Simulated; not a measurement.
Cr4+, 20 electrons, occupied as [Ne] 3s1 3p6 3d3 (not the ground configuration). Method: scalar-relativistic Kohn-Sham, BLYP, spin-polarised, spherical densities, finite nucleus; open shells are filled with parallel spins first; Fermi nuclear charge, rms radius 3.6452 fm; computed with a radial shooting solver on a logarithmic mesh with Libxc functionals.

Unscreened Slater integrals over Kohn-Sham orbitals (eV). They are taken over the spin-up orbitals.

\begin{tabular}{lr}
integral & value \\ \hline
F0(3d,3d) & 24.789 \\
F2(3d,3d) & 11.924 \\
F4(3d,3d) & 7.5140 \\
F0(3d,3p) & 25.740 \\
F2(3d,3p) & 12.501 \\
G1(3d,3p) & 15.395 \\
G3(3d,3p) & 9.4785 \\
F0(3d,3s) & 26.260 \\
G2(3d,3s) & 11.857 \\
F0(3d,2p) & 33.625 \\
F2(3d,2p) & 6.6547 \\
G1(3d,2p) & 4.9339 \\
G3(3d,2p) & 2.7997 \\
F0(3p,3p) & 26.963 \\
F2(3p,3p) & 13.601 \\
F0(3p,3s) & 27.509 \\
G1(3p,3s) & 18.309 \\
F0(3p,2p) & 36.487 \\
F2(3p,2p) & 7.3731 \\
G0(3p,2p) & 2.9149 \\
G2(3p,2p) & 3.0430 \\
F0(3s,3s) & 28.107 \\
F0(3s,2p) & 37.299 \\
G1(3s,2p) & 3.1378 \\
F0(2p,2p) & 95.692 \\
F2(2p,2p) & 44.952 \\
\end{tabular}

Derived for the open shells (J is the average intra-shell exchange parameter used in DFT+U). 3d: Racah B = F2/49 - 5 F4/441 = 0.1581 eV, C = 35 F4/441 = 0.5963 eV, C/B = 3.77, F4/F2 = 0.630, J = (F2 + F4)/14 = 1.388 eV.

Run time: the run behind this took 0.14 s of wall time on one thread (processor not recorded).
